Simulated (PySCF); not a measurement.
HFSi (SMILES F[SiH]), singlet, at a GFN2-xTB geometry. Base run: R2SCAN/6-31G** run with PySCF.

Here is a job for PySCF.
```python
from pyscf import gto, scf, dft

mol = gto.M(
    atom='''
Si   -0.24845443   -0.32714290    0.45770159
H    -0.88585188   -1.16646728   -0.57945722
F     0.48491266    0.63849643   -0.64759612
''',
    basis='6-31g**',
    verbose=3,
)

mf = dft.RKS(mol)
mf.xc = 'r2scan'
mf.kernel()
mf.analyze()
```

Variants of this job, named by their change:

| change | ΔE vs base (eV) | <S^2> | SCF cycles | dipole (D) |
|---|---|---|---|---|
| base | 0.00 | 0.000 | 9 | 0.96 |
| charge = 1; multiplicity = 2 | 9.43 | 0.758 | 11 | - |
| charge = 0; multiplicity = 5 | 9.40 | 6.006 | 11 | 1.73 |
| charge = 0; multiplicity = 3 | 1.54 | 2.003 | 10 | 1.65 |
| charge = 0; multiplicity = 3; reference = restricted open-shell | 1.58 | 2.000 | 10 | 1.68 |
| charge = -1; multiplicity = 2 | -0.35 | 0.756 | 11 | - |
| charge = 1; multiplicity = 4 | 14.85 | 3.756 | 11 | - |
| charge = 2; multiplicity = 1 | 28.59 | 0.000 | 10 | - |
| reference = unrestricted | 0.00 | 0.000 | 9 | 0.96 |

Open shells are given as the SCF converged; they aren't shown to be the lowest states, and a large step between rows can be another state.

All states are at the same geometry, so the differences are vertical. Another spin state of an ion may lie lower. Anions depend strongly on diffuse functions, and one that lies above the neutral species isn't bound at this level. A row whose <S^2> is well above S(S+1) is a mixture of spin states.
